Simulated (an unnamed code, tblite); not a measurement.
Spin states of trans-NiCl2(NCMe)2 (C₄H₆Cl₂N₂Ni), formally d⁸, each relaxed with B3LYP-D4/def2-SVP in the unnamed code. Electronic energies in the gas phase.

The xTB rows come from tblite. B3LYP takes the VWN-RPA correlation. The name describes the singlet; other states may take another shape.

Singlet geometry:

```xyz
15

Ni   -0.003   -0.002   -0.001
Cl    0.026    1.540    1.563
N     0.317   -1.298    1.272
C     0.516   -2.106    2.068
C     0.766   -3.124    3.074
H     1.844   -3.342    3.125
H     0.228   -4.048    2.815
H     0.427   -2.771    4.060
Cl   -0.033   -1.544   -1.565
N    -0.322    1.295   -1.274
C    -0.518    2.105   -2.069
C    -0.763    3.126   -3.072
H    -1.845    3.237   -3.236
H    -0.286    2.842   -4.023
H    -0.353    4.090   -2.736
```

Triplet geometry:

```xyz
15

Ni    0.000    0.002   -0.004
Cl    0.795   -0.134    2.071
N    -1.646    1.028    0.695
C    -2.563    1.603    1.089
C    -3.721    2.330    1.585
H    -4.556    1.633    1.750
H    -4.031    3.090    0.853
H    -3.475    2.824    2.537
Cl   -0.795    0.137   -2.078
N     1.646   -1.024   -0.701
C     2.563   -1.602   -1.090
C     3.721   -2.332   -1.581
H     4.504   -1.624   -1.892
H     3.437   -2.951   -2.445
H     4.122   -2.981   -0.788
```

Run but left out: HF/def2-TZVP, PBE0-D4/def2-TZVP, PBE-QIDH/def2-TZVP, MP2/def2-TZVP (singlet: restricted singlet, unstable towards broken spin symmetry); BHLYP-D4/def2-TZVP (singlet: restricted singlet, unstable in another Hartree–Fock run and untested here).

Only these spin states were relaxed.

```
                level  triplet − singlet (kJ/mol)  lowest of these
             GFN1-xTB                       141.4          singlet
             GFN2-xTB                       124.6          singlet
LDA (SPW92)/def2-TZVP                       115.5          singlet
     PBE-D4/def2-TZVP                        64.2          singlet
    BLYP-D4/def2-TZVP                        56.0          singlet
  r2SCAN-D4/def2-TZVP                        21.7          singlet
   B3LYP-D4/def2-TZVP                        12.1          singlet
```

| state | donor atoms | mean metal–ligand distance (Å) | range (Å) | Mulliken spin on the metal (PBE0) |
| --- | --- | --- | --- | --- |
| singlet | 4 | 2.020 | 1.84–2.20 | 0 |
| triplet | 4 | 2.143 | 2.06–2.23 | 1.66 |

⟨S²⟩ at PBE0-D4/def2-TZVP: singlet 0.00 (pure 0.00), triplet 2.01 (pure 2.00).

Change of the triplet − singlet gap on mixing in exact exchange, in kJ/mol: BLYP to B3LYP (20 % exact exchange) -44.0.

The xTB methods have no spin-polarisation term.

Time and hardware behind this (inputs of 15 atoms): wall time on Intel Xeon 6975P-C. For example: PBE-D4/def2-TZVP single point in the unnamed code (2 runs), 3.3 to 7.5 s each on 4 threads; BLYP-D4/def2-TZVP single point in the unnamed code (2 runs), 4.6 to 8.5 s each on 4 threads; B3LYP-D4/def2-SVP relaxation in the unnamed code (2 runs), 16 to 24 s each on 4 threads; B3LYP-D4/def2-TZVP single point in the unnamed code (2 runs), 7.5 to 34 s each on 4 threads; r2SCAN-D4/def2-TZVP single point in the unnamed code (2 runs), 8 to 34 s each on 4 threads. The hosts were shared, so the times are rough. The unnamed code was a development build.
